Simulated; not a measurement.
Series: M@Si12 hexagonal prisms. All species are isolated molecules in the gas phase. Each species was relaxed from one start; no search for lower structures was made at this level. All are neutral, and their multiplicities were assumed: singlet for Ru, doublet for V, Nb and Ta. In the def2 sets, Ru, Nb and Ta carry core potentials. Mulliken charges depend strongly on the basis, and even their sign is no safe guide to charge transfer here: Löwdin analysis of the same runs makes all four metal atoms negative.

Level of theory: PBE0-D3(BJ)/def2-TZVP // r2SCAN-D4/def2-SVP.

```
species           charge on the central atom (Mulliken) (e)  coordination number
----------------  -----------------------------------------  -------------------
M = Ru (Ru@Si12)                                      -0.15                   12
M = V (V@Si12)                                         0.21                   12
M = Nb                                                -0.17                   12
M = Ta (Ta@Si12)                                       0.57                   12
```
